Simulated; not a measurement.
Molecule: SnH2 (charge +2, singlet). SMILES: [H][H+2].[Sn]
Coordinates optimised at B3LYP-D3(BJ)/def2-TZVP:
```xyz
3

Sn     0.0002    -0.0006    -0.0940
H      0.3816     0.0404     2.3510
H     -0.3914    -0.0091     2.3498
```
Charge +2, spin multiplicity 1.

### Question
Give the harmonic wavenumbers at B3LYP-D3(BJ)/def2-TZVP (finite differences of forces, unscaled).

### Answer
485, 574, 4003 cm⁻¹. Zero-point energy 7.2 kcal/mol.

### Question
From these and the geometry, give the ideal-gas thermochemistry at 298.15 K and 1 atm (rigid rotor, harmonic oscillator).

### Answer
Point group C2v, rotational symmetry number 2. Rotational constants 1671, 42.66, 41.6 GHz. S(trans) 40.28, S(rot) 13.97, S(vib) 1.19, S(elec, spin only) 0.00, S 55.4 cal/(mol K). H(298) - H(0) 2.63 kcal/mol; G - E(el) -6.7 kcal/mol.
